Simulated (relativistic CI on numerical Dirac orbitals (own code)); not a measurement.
# What each ingredient does to the levels of Bk37+

Base calculation: Dirac-Coulomb-Breit CI, separate exchange-only KLI orbitals for each configuration, model QED, unscaled Slater integrals.

Configuration list (outside the closed core [Kr]): 4d10 4f14, 4d10 4f13 5s, 4d10 4f12 5s2, 4d10 4f13 5p, 4d10 4f12 5s 5p, 4d10 4f13 5d, 4d10 4f12 5p2, 4d10 4f12 5s 5d, 4d9 4f14 5s, 4d9 4f13 5s2, 4d10 4f12 5p 5d, 4d10 4f13 5f, 4d9 4f13 5s 5p, 4d9 4f14 5p, 4d10 4f13 6s, 4d10 4f12 5d2. Levels of other configurations are missing.

The lowest level and the first level of each name with at least 55 % of one term (blank where a level has no safe partner in the second run):

```
             Level  Base (eV)  Shift (eV)
    4d10 4f14 1S_0      0.000       0.000
4d10 4f13 5s 3F°_4    220.535      +1.494
4d10 4f13 5s 3F°_2    236.535      +1.494
 4d10 4f13 5p 3D_3    300.198      +1.757
 4d10 4f13 5p 3G_3    316.423      +1.757
 4d10 4f13 5p 3G_5    407.532      +1.757
 4d10 4f13 5p 3F_4    411.051      +1.757
 4d10 4f13 5p 3D_1    421.692      +1.757
4d10 4f12 5s2 3H_6    450.485      +2.755
4d10 4f12 5s2 3F_4    452.335      +2.755
4d10 4f12 5s2 3H_5    465.827      +2.755
4d10 4f12 5s2 3F_3    468.543      +2.755
4d10 4f12 5s2 3P_0    468.792      +2.755
4d10 4f12 5s2 3P_2    474.174      +2.755
```

At this charge energies of transitions that change n are usually good to better than 1 %, and those within a shell (Δn = 0) to a few per cent.

**Question.** One thing was changed in a second run, which moved the levels as shown. Which?
A. QED terms removed
B. Breit term removed
C. configuration mixing switched off
D. P86 correlation estimate
E. only the first 3 configurations

**Answer.** D. P86 correlation estimate. A correlation estimate moves all levels of a configuration together before mixing; mixed levels move by a weighted share.

LS names give the leading component of a level, which can be under half, so a name can repeat, a term be missing and a line seem to break the LS rules.

Timing: two timed runs behind this took 2.9 s of wall time each, on one thread (processor not recorded).
